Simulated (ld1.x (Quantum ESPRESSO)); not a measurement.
PBE ultrasoft dataset for Cu (Z = 29), scalar-relativistic all-electron reference.

ld1.x (Quantum ESPRESSO) 7.5 input, shortened:

```
&input
   title='Cu', zed=29., rel=1, dft='PBE', iswitch=3,
   config='[Ar] 3d10 4s0.75 4p0.25'
 /
 &inputp
   pseudotype=3, tm=.true., lloc=-2, rcloc=1.45,
   nlcc=.false.
 /
6
3S  1  0   2.00   0.00  1.10  1.30  0.0
4S  2  0   0.75   0.00  1.10  1.30  0.0
3P  2  1   6.00   0.00  1.10  1.50  0.0
4P  3  1   0.25   0.00  1.10  1.50  0.0
3D  3  2  10.00   0.00  1.10  1.40  0.0
3D  3  2   0.00   0.10  1.10  1.40  0.0
 &test
   configts(1)='3s2 3p6 3d10 4s0.75 4p0.25'
 /
```

Problem. Does the generator finish with these settings?

Solution. No. ld1.x (Quantum ESPRESSO) 7.5 stopped with "chargeps: negative rho": the pseudo-density turned negative during the self-consistent test, most likely because a state had been found with a wrong node count and its wave set to zero before. Before that it printed "Warning: n=2, l=0 expected 1 nodes, found 2".

Run time: the calculation behind this lasted 1.4 s of wall time on one thread (processor not recorded).
